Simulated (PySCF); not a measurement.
The aim was a calculation of C4H5, charge -1, singlet, at a GFN2-xTB geometry (in this run its highest filled SCF level lies above zero, so its values depend strongly on the basis, on diffuse functions most of all) with PySCF with CAMB3LYP/STO-3G.

Here is a job for PySCF.
```python
from pyscf import gto, scf, dft

mol = gto.M(
    atom='''
C     0.681378    1.872858    0.016450
C     0.625982    0.509039    0.003613
C    -0.527155   -0.342904   -0.002228
C    -0.546740   -1.686648   -0.014945
H    -0.390157    2.282348    0.022423
H     1.581379   -0.039362   -0.003452
H    -1.491252    0.172628    0.004542
H     0.366432   -2.267594   -0.022237
H    -1.467193   -2.262090   -0.018615
''',
    basis='stoo-3g',
    charge=-1,
    spin=0,
    verbose=4,
)

mf = dft.RKS(mol)
mf.xc = 'camb3lyp'
mf.kernel()
mf.analyze()
```

What the program printed (banner, timings and long lists left out):

```
Traceback (most recent call last):
  File "site-packages/pyscf/gto/basis/__init__.py", line 695, in load
  File "site-packages/basis_set_exchange/api.py", line 213, in get_basis
  File "site-packages/basis_set_exchange/api.py", line 84, in _get_basis_metadata
KeyError: 'Basis set stoo-3g does not exist'

During handling of the above exception, another exception occurred:

Traceback (most recent call last):
  File "input.py", line 3, in <module>
  File "site-packages/pyscf/gto/mole.py", line 119, in M
  File "site-packages/pyscf/gto/mole.py", line 2563, in build
  File "site-packages/pyscf/gto/mole.py", line 458, in format_basis
  File "site-packages/pyscf/gto/mole.py", line 493, in converter
  File "site-packages/pyscf/gto/mole.py", line 486, in load
  File "site-packages/pyscf/gto/basis/__init__.py", line 698, in load
pyscf.lib.exceptions.BasisNotFoundError: stoo-3g
```

Why isn't this the intended calculation, and what should change?

The basis name is misspelt as stoo-3g. The program stops before any SCF cycle: `pyscf.lib.exceptions.BasisNotFoundError: stoo-3g`. Mend: type STO-3G.
```diff
 ''',
-    basis='stoo-3g',
+    basis='sto-3g',
     charge=-1,
```
The mended run converges to -153.15504 Eh.
